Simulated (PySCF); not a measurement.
Isomers of C8H7ClO2.

All values: PBE0/pcSseg-1 (PySCF) at GFN2-xTB geometries, gas phase, one conformer each.

Task: Rank by the lowest IAO charge on any atom, highest value first.
A. `[CH3:1][O:2][c:3]1[cH:4][cH:5][c:6]([C:7](=[O:8])[Cl:9])[cH:10][cH:11]1` with C1–O2–C3–C4 180°, C5–C6–C7–O8 180° (4-methoxybenzoyl chloride)
B. `[O:1]=[C:2]([OH:3])[C:4]1=[C:5]([Cl:6])[C@@H:7]2[CH:8]=[CH:9][C@H:10]1[CH2:11]2` with O1–C2–O3–H 0°, O1–C2–C4–C5 178°
C. `[CH2:1]=[C:2]1[CH:3]=[CH:4][C:5](=[O:6])[C:7]([O:8][CH3:9])=[C:10]1[Cl:11]` with C5–C7–O8–C9 0°
D. `[CH3:1][O:2][c:3]1[cH:4][cH:5][cH:6][cH:7][c:8]1[C:9](=[O:10])[Cl:11]` with C1–O2–C3–C4 2°, C7–C8–C9–O10 -179°

Result: D (-0.341 e), A (-0.373 e), C (-0.433 e), B (-0.483 e).

Task: Rank by HOMO energy, lowest first.
A. `[CH3:1][O:2][c:3]1[cH:4][cH:5][c:6]([C:7](=[O:8])[Cl:9])[cH:10][cH:11]1` with C1–O2–C3–C4 180°, C5–C6–C7–O8 180° (4-methoxybenzoyl chloride)
B. `[O:1]=[C:2]([Cl:3])[c:4]1[cH:5][cH:6][c:7]([CH:8]2[CH2:9][CH2:10]2)[o:11]1` with O1–C2–C4–C5 0°, C6–C7–C8–C9 147°
C. `[CH2:1]=[C:2]1[CH:3]=[CH:4][C:5](=[O:6])[C:7]([O:8][CH3:9])=[C:10]1[Cl:11]` with C5–C7–O8–C9 0°

Result: A (-7.22 eV), B (-6.97 eV), C (-6.62 eV).

Task: Rank by dipole moment, lowest first.
A. `[O:1]=[C:2]([OH:3])[C:4]1=[C:5]([Cl:6])[C@@H:7]2[CH:8]=[CH:9][C@H:10]1[CH2:11]2` with O1–C2–O3–H 0°, O1–C2–C4–C5 178°
B. `[O:1]=[C:2]([Cl:3])[c:4]1[cH:5][c:6]([CH:7]2[CH2:8][CH2:9]2)[cH:10][o:11]1` with O1–C2–C4–C5 2°, C5–C6–C7–C8 147°
C. `[CH3:1][c:2]1[cH:3][cH:4][c:5]([C:6](=[O:7])[OH:8])[c:9]([Cl:10])[cH:11]1` with C4–C5–C6–O7 180°, C5–C6–O8–H 180°
D. `[O:1]=[C:2]([Cl:3])[c:4]1[cH:5][cH:6][c:7]([CH:8]2[CH2:9][CH2:10]2)[o:11]1` with O1–C2–C4–C5 0°, C6–C7–C8–C9 147°
E. `[CH2:1]=[C:2]1[CH:3]=[CH:4][C:5](=[O:6])[C:7]([O:8][CH3:9])=[C:10]1[Cl:11]` with C5–C7–O8–C9 0°

Result: A (1.88 D), E (2.26 D), C (3.70 D), B (5.36 D), D (5.56 D).

All values together:

| SMILES | μ (D) | HOMO (eV) | LUMO (eV) | lowest IAO charge (e) | highest IAO charge (e) | lowest Hirshfeld charge (e) | highest Hirshfeld charge (e) |
| --- | --- | --- | --- | --- | --- | --- | --- |
| O=C(Cl)c1ccc(C2CC2)o1 | 5.56 | -6.97 | -1.97 | -0.377 (O) | +0.338 (C) | -0.221 (O) | +0.147 (C) |
| O=C(O)C1=C(Cl)[C@@H]2C=C[C@H]1C2 | 1.88 | -6.91 | -1.64 | -0.483 (O) | +0.516 (C) | -0.281 (O) | +0.193 (C) |
| COc1ccccc1C(=O)Cl | 5.32 | -7.13 | -1.98 | -0.341 (O) | +0.357 (C) | -0.204 (O) | +0.163 (C) |
| C=C1C=CC(=O)C(OC)=C1Cl | 2.26 | -6.62 | -2.90 | -0.433 (O) | +0.316 (C) | -0.222 (O) | +0.129 (C) |
| COc1ccc(C(=O)Cl)cc1 | 5.50 | -7.22 | -1.91 | -0.373 (O) | +0.355 (C) | -0.210 (O) | +0.167 (C) |
| O=C(Cl)c1cc(C2CC2)co1 | 5.36 | -7.20 | -2.07 | -0.371 (O) | +0.340 (C) | -0.216 (O) | +0.152 (C) |
| Cc1ccc(C(=O)O)c(Cl)c1 | 3.70 | -7.32 | -1.57 | -0.492 (O) | +0.518 (C) | -0.269 (O) | +0.198 (C) |
| COc1cccc(C(=O)Cl)c1 | 5.56 | -7.06 | -2.13 | -0.360 (O) | +0.358 (C) | -0.200 (O) | +0.174 (C) |

Conformers: `[O:1]=[C:2]([Cl:3])[c:4]1[cH:5][cH:6][c:7]([CH:8]2[CH2:9][CH2:10]2)[o:11]1` with O1–C2–C4–C5 0°, C6–C7–C8–C9 147°; `[O:1]=[C:2]([OH:3])[C:4]1=[C:5]([Cl:6])[C@@H:7]2[CH:8]=[CH:9][C@H:10]1[CH2:11]2` with O1–C2–O3–H 0°, O1–C2–C4–C5 178°; `[CH3:1][O:2][c:3]1[cH:4][cH:5][cH:6][cH:7][c:8]1[C:9](=[O:10])[Cl:11]` with C1–O2–C3–C4 2°, C7–C8–C9–O10 -179°; `[CH2:1]=[C:2]1[CH:3]=[CH:4][C:5](=[O:6])[C:7]([O:8][CH3:9])=[C:10]1[Cl:11]` with C5–C7–O8–C9 0°; `[CH3:1][O:2][c:3]1[cH:4][cH:5][c:6]([C:7](=[O:8])[Cl:9])[cH:10][cH:11]1` with C1–O2–C3–C4 180°, C5–C6–C7–O8 180°; `[O:1]=[C:2]([Cl:3])[c:4]1[cH:5][c:6]([CH:7]2[CH2:8][CH2:9]2)[cH:10][o:11]1` with O1–C2–C4–C5 2°, C5–C6–C7–C8 147°; `[CH3:1][c:2]1[cH:3][cH:4][c:5]([C:6](=[O:7])[OH:8])[c:9]([Cl:10])[cH:11]1` with C4–C5–C6–O7 180°, C5–C6–O8–H 180°; `[CH3:1][O:2][c:3]1[cH:4][cH:5][cH:6][c:7]([C:8](=[O:9])[Cl:10])[cH:11]1` with C1–O2–C3–C4 0°, C6–C7–C8–O9 0°.

Timing: 8 timed runs behind this (PBE0/pcSseg-1 NMR shielding; inputs of 18 atoms) took 49 s to 2.4 min of wall time each (median 59 s), on one thread of Arm Neoverse V1 or Arm Neoverse V2 (where recorded). Some hosts were shared with other jobs, which can slow a run.
